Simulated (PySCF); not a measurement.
Intended: GeO, charge -1, doublet, at a GFN2-xTB geometry (a state made from the parent by changing its charge; the spin is typed, not shown lowest) (in this run its highest filled SCF level lies above zero, so its values depend strongly on the basis, on diffuse functions most of all), PySCF with R2SCAN/cc-pVDZ.

Here is a job for PySCF.
```python
from pyscf import gto, scf, dft

mol = gto.M(
    atom='''
Ge   -0.00000000   -0.00000000   -0.34203869
O     0.00000000    0.00000000    1.36815475
''',
    basis='cc-pvdz',
    charge=-1,
    spin=1,
    verbose=4,
)

mf = dft.UKS(mol)
mf.xc = 'r2scan'
mf.grids.level = 0
mf.kernel()
```

The log (banner, timings and long lists left out):

```
PySCF version 2.14.0

[INPUT] verbose = 4
[INPUT] num. atoms = 2
[INPUT] num. electrons = 41
[INPUT] charge = -1
[INPUT] spin (= nelec alpha-beta = 2S) = 1
[INPUT] symmetry False subgroup None
[INPUT] Mole.unit = angstrom
[INPUT] Symbol           X                Y                Z      unit          X                Y                Z       unit  Magmom
[...]
nuclear repulsion = 79.2128906748233
number of shells = 11
number of NR pGTOs = 103
number of NR cGTOs = 41
basis = cc-pvdz
ecp = {}

******** <class 'pyscf.dft.uks.UKS'> ********
method = UKS
initial guess = minao
damping factor = 0
level_shift factor = 0
DIIS = <class 'pyscf.scf.diis.CDIIS'>
diis_start_cycle = 1
diis_space = 8
diis_damp = 0
SCF conv_tol = 1e-09
SCF conv_tol_grad = None
SCF max_cycles = 50
direct_scf = True
direct_scf_tol = 1e-13
number electrons alpha = 21  beta = 20
XC library pyscf.dft.libxc version 7.1.2
    S. Lehtola, C. Steigemann, M. J. T. Oliveira, and M. A. L. Marques,  SoftwareX 7, 1–5 (2018)
XC functionals = r2scan
    J. W. Furness, A. D. Kaplan, J. Ning, J. P. Perdew, and J. Sun,  J. Phys. Chem. Lett. 11, 8208–8215 (2020)
    J. W. Furness, A. D. Kaplan, J. Ning, J. P. Perdew, and J. Sun,  J. Phys. Chem. Lett. 11, 9248–9248 (2020)
    J. W. Furness, A. D. Kaplan, J. Ning, J. P. Perdew, and J. Sun,  J. Phys. Chem. Lett. 11, 8208–8215 (2020)
    J. W. Furness, A. D. Kaplan, J. Ning, J. P. Perdew, and J. Sun,  J. Phys. Chem. Lett. 11, 9248–9248 (2020)
radial grids:
    Treutler-Ahlrichs [JCP 102, 346 (1995); DOI:10.1063/1.469408] (M4) radial grids

becke partition: Becke, JCP 88, 2547 (1988); DOI:10.1063/1.454033
pruning grids: <function nwchem_prune>
grids dens level: 0
symmetrized grids: False
atomic radii adjust function: <function treutler_atomic_radii_adjust>
small_rho_cutoff = 0
Set gradient conv threshold to 3.16228e-05
tot grids = 3536
init E= -2151.52519936074

cycle= 1 E= -2151.81173119457  delta_E= -0.287  |g|= 0.847  |ddm|= 1.05
cycle= 2 E= -2147.19921430712  delta_E= 4.61  |g|= 2.26  |ddm|=  3.4
cycle= 3 E= -2152.09555406319  delta_E= -4.9  |g|= 0.264  |ddm|= 3.28
cycle= 4 E= -2152.12013337775  delta_E= -0.0246  |g|= 0.23  |ddm|= 0.518
cycle= 5 E= -2152.14857973298  delta_E= -0.0284  |g|= 0.0835  |ddm|= 0.159
cycle= 6 E= -2152.15195671249  delta_E= -0.00338  |g|= 0.0242  |ddm|= 0.047
cycle= 7 E= -2152.15224774983  delta_E= -0.000291  |g|= 0.00374  |ddm|= 0.0181
cycle= 8 E= -2152.1522569562  delta_E= -9.21e-06  |g|= 0.000748  |ddm|= 0.0044
[...]
cycle= 15 E= -2152.15226331933  delta_E= 4.72e-07  |g|= 0.000147  |ddm|= 0.00733
cycle= 16 E= -2152.15225915262  delta_E= 4.17e-06  |g|= 0.00316  |ddm|= 0.227
cycle= 17 E= -2152.15226497931  delta_E= -5.83e-06  |g|= 0.000164  |ddm|= 0.201
cycle= 18 E= -2152.15226764417  delta_E= -2.66e-06  |g|= 0.000267  |ddm|= 0.0595
cycle= 19 E= -2152.15226766387  delta_E= -1.97e-08  |g|= 0.000161  |ddm|= 0.000886
cycle= 20 E= -2152.1522681387  delta_E= -4.75e-07  |g|= 7.34e-05  |ddm|= 0.0142
cycle= 21 E= -2152.15226824619  delta_E= -1.07e-07  |g|= 0.000161  |ddm|= 0.00445
cycle= 22 E= -2152.15226925574  delta_E= -1.01e-06  |g|= 0.000158  |ddm|= 0.0483
cycle= 23 E= -2152.15226952986  delta_E= -2.74e-07  |g|= 0.000242  |ddm|= 0.0251
cycle= 24 E= -2152.15226945217  delta_E= 7.77e-08  |g|= 4.17e-05  |ddm|= 0.0123
cycle= 25 E= -2152.15226980661  delta_E= -3.54e-07  |g|= 0.000289  |ddm|= 0.041
cycle= 26 E= -2152.15226972935  delta_E= 7.73e-08  |g|= 8.66e-05  |ddm|= 0.0151
cycle= 27 E= -2152.15226983151  delta_E= -1.02e-07  |g|= 0.000108  |ddm|= 0.0102
cycle= 28 E= -2152.15226941705  delta_E= 4.14e-07  |g|= 8.8e-05  |ddm|= 0.0384
cycle= 29 E= -2152.15227012826  delta_E= -7.11e-07  |g|= 0.000127  |ddm|= 0.0654
cycle= 30 E= -2152.15227023178  delta_E= -1.04e-07  |g|= 0.000135  |ddm|= 0.0097
cycle= 31 E= -2152.1522703919  delta_E= -1.6e-07  |g|= 0.000269  |ddm|= 0.0239
cycle= 32 E= -2152.1522697085  delta_E= 6.83e-07  |g|= 0.000918  |ddm|= 0.0667
cycle= 33 E= -2152.15227037037  delta_E= -6.62e-07  |g|= 0.000161  |ddm|= 0.0755
cycle= 34 E= -2152.15227025802  delta_E= 1.12e-07  |g|= 6.21e-05  |ddm|= 0.0141
cycle= 35 E= -2152.1522702938  delta_E= -3.58e-08  |g|= 9.21e-05  |ddm|= 0.00396
cycle= 36 E= -2152.1522705123  delta_E= -2.19e-07  |g|= 1.62e-05  |ddm|= 0.0252
cycle= 37 E= -2152.15227051531  delta_E= -3.01e-09  |g|= 3.28e-05  |ddm|= 0.000623
cycle= 38 E= -2152.15227061599  delta_E= -1.01e-07  |g|= 3.82e-05  |ddm|= 0.0272
cycle= 39 E= -2152.15227061388  delta_E= 2.12e-09  |g|= 2.7e-05  |ddm|= 0.00177
cycle= 40 E= -2152.15227062388  delta_E= -1e-08  |g|= 7.51e-06  |ddm|= 0.0069
cycle= 41 E= -2152.15227062709  delta_E= -3.21e-09  |g|= 5.27e-06  |ddm|= 0.00416
cycle= 42 E= -2152.15227062737  delta_E= -2.76e-10  |g|= 4.74e-06  |ddm|= 0.000475
Extra cycle  E= -2152.15227062739  delta_E= -2.46e-11  |g|= 2.99e-06  |ddm|= 2.32e-05
converged SCF energy = -2152.15227062739  <S^2> = 0.75342973  2S+1 = 2.0034268
```

Q: Find the mistake and give the fix.

A: grids.level = 0 is too coarse. The run ends without an error, but with the wrong result: -2152.15227 Eh against -2152.13666 Eh for the correct input (-9.80 kcal/mol). Mend: leave the default.
```diff
 mf.xc = 'r2scan'
-mf.grids.level = 0
 mf.kernel()
```
